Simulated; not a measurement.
Reactions of ClH₅OSSi₂ (`O[SiH2]S[SiH2]Cl`).

Program: an electronic-structure code. Geometries: PBE0-D4/def2-TZVP. ΔE: electronic, gas phase. CCSD(T)/CBS adds triple-zeta CCSD(T) − MP2 to the extrapolated MP2 energy (def2 sets, frozen cores). This one scheme is used for every species. DFT in def2-TZVPP. Each species was taken in one conformer, which may not be the lowest.

```tsv
reaction	ωB97M-V (eV)	PBE-D4 (eV)	ωB97X-V (eV)	MP2/CBS(def2) (eV)	CCSD(T)/CBS(def2) (eV)
`O[SiH2]S[SiH2]Cl` + `CC(O)=S` → `CC(=S)O[SiH2]O` + `S[SiH2]Cl`	0.04	0.17	0.03	0.06	0.01
`O[SiH2]S[SiH2]Cl` + `O[SiH](F)F` → `O[SiH2]O[SiH](F)F` + `S[SiH2]Cl`	-0.51	-0.35	-0.52	-0.47	-0.53
`O[SiH2]S[SiH2]Cl` + `CO[SiH](O)F` → `CO[SiH](F)O[SiH2]Cl` + `O[SiH2]S`	-0.50	-0.35	-0.51	-0.46	-0.51
`O[SiH2]S[SiH2]Cl` + `C=CCN` → `C=CCN[SiH2]Cl` + `O[SiH2]S`	-0.08	-0.01	-0.08	-0.03	-0.06
`O[SiH2]S[SiH2]Cl` + `O[SiH2][SiH3]` → `O[SiH2][SiH2][SiH2]Cl` + `O[SiH2]S`	0.71	0.56	0.65	0.77	0.66
`O[SiH2]S[SiH2]Cl` + `N[SiH](O)F` → `O[SiH2]N[SiH](O)F` + `S[SiH2]Cl`	0.03	0.13	0.03	0.08	0.03
`O[SiH2]S[SiH2]Cl` + `C[SiH](N)O` → `C[SiH](O)N[SiH2]O` + `S[SiH2]Cl`	-0.04	0.05	-0.04	0.02	-0.03
`O[SiH2]S[SiH2]Cl` + H₂S → `O[SiH2]S` + `S[SiH2]Cl`	0.09	0.08	0.08	0.12	0.09
`O[SiH2]S[SiH2]Cl` + `C[SiH](S)Cl` → `C[SiH](Cl)S[SiH2]Cl` + `O[SiH2]S`	0.00	0.00	0.00	-0.02	-0.01
```

Largest T1 diagnostic: 0.017, for `CC(O)=S`.

Wall times of runs on species here (3 to 15 atoms): PBE-D4/def2-TZVPP single point (20 runs), 0.2 to 23 s each on 2 to 4 threads, plus one NVIDIA H100 GPU for 6 of the runs; PBE0-D4/def2-TZVP vibrational analysis (11 runs), 2.9 s to 2.5 min each on 2 to 4 threads. They ran on various AMD EPYC, Arm Neoverse and Intel Xeon processors (where recorded). Some hosts and some GPUs were shared, and the program was a development build.
